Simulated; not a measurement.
One change: `BCB(C)C` becomes `CB(C)CCl`.

PBE0-D4/def2-TZVP geometries, multiplicity 1. Each molecule was computed in one conformer, which needn't be the lowest.

| property | `BCB(C)C` |
| --- | --- |
| HOMO–LUMO gap (PBE0/def2-TZVPP) / eV | 7.00 |
| HOMO energy (B3LYP/def2-TZVPP) / eV | -8.30 |
| LUMO energy (ωB97M-V/def2-TZVPP) / eV | 0.43 |
| HOMO–LUMO gap (B3LYP/def2-TZVPP) / eV | 6.58 |
| HOMO–LUMO gap (PBE/def2-TZVPP) / eV | 4.71 |
| size of the dipole moment (ωB97M-V/def2-TZVPP) / D | 0.95 |

(1) What does the change do to each property? (Best estimate.)

Answers

(1) The calculation gave: 
```csv
property,`CB(C)CCl`,shift
HOMO–LUMO gap (PBE0/def2-TZVPP) / eV,7.42,0.42
HOMO energy (B3LYP/def2-TZVPP) / eV,-7.88,0.42
LUMO energy (ωB97M-V/def2-TZVPP) / eV,1.31,0.88
HOMO–LUMO gap (B3LYP/def2-TZVPP) / eV,6.98,0.40
HOMO–LUMO gap (PBE/def2-TZVPP) / eV,5.05,0.34
size of the dipole moment (ωB97M-V/def2-TZVPP) / D,1.75,0.80
```

With PBE0 the HOMO rises by 0.41 eV and the LUMO rises by 0.82 eV, so the gap widens by about 0.41 eV. PBE moves the HOMO by 0.45 eV and ωB97M-V by 0.42 eV. Dipoles are sizes alone; their direction can turn.

B3LYP here is the variant with VWN-RPA as its local correlation; programs differ in this.

Positive LUMOs are unbound, so they and the gaps depend on the basis.

Wall-clock times of runs on species here (13 to 15 atoms): PBE0-D4/def2-TZVPP single point (2 runs), 2.9 to 3.4 s each; wB97M-V/def2-TZVPP single point (2 runs), 8.5 to 14 s each; PBE0-D4/def2-TZVP relaxation (2 runs), 43 s to 1.7 min each. They ran on 4 threads of Arm Neoverse V1 or Intel Xeon Platinum 8488C. The hosts were shared, and the program was a development build.
